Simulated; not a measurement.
Os, 76 electrons, occupied as [Xe] 4f14 5d6 6s2 (the NIST ground configuration). Calculated with a radial shooting solver on a logarithmic mesh with Libxc functionals: Dirac Kohn-Sham, PBE, spin-unpolarised, spherical densities, finite nucleus; open shells fill j = l - 1/2 first; Fermi nuclear charge, rms radius 5.4126 fm.

Unscreened Slater integrals over Kohn-Sham orbitals (hartree). Large and small components are both included.

F0(5d5/2,5d5/2): 0.49045
F2(5d5/2,5d5/2): 0.24564
F4(5d5/2,5d5/2): 0.15956
F0(5d5/2,6s1/2): 0.35458
G2(5d5/2,6s1/2): 0.099448
F0(5d5/2,5d3/2): 0.50153
F2(5d5/2,5d3/2): 0.25161
G2(5d5/2,5d3/2): 0.25130
G4(5d5/2,5d3/2): 0.16349
F0(5d5/2,5p3/2): 0.58189
F2(5d5/2,5p3/2): 0.27445
G1(5d5/2,5p3/2): 0.32395
G3(5d5/2,5p3/2): 0.19857
F0(6s1/2,6s1/2): 0.30209
F0(6s1/2,5d3/2): 0.35828
G2(6s1/2,5d3/2): 0.092150
F0(6s1/2,5p3/2): 0.38017
G1(6s1/2,5p3/2): 0.028290
F0(5d3/2,5d3/2): 0.51334
F2(5d3/2,5d3/2): 0.25851
F0(5d3/2,5p3/2): 0.60018
F2(5d3/2,5p3/2): 0.28941
G1(5d3/2,5p3/2): 0.34862
G3(5d3/2,5p3/2): 0.21380
F0(5p3/2,5p3/2): 0.74915
F2(5p3/2,5p3/2): 0.40291

Time and hardware: the calculation behind this took 0.23 s (wall time) on one thread (processor not recorded).
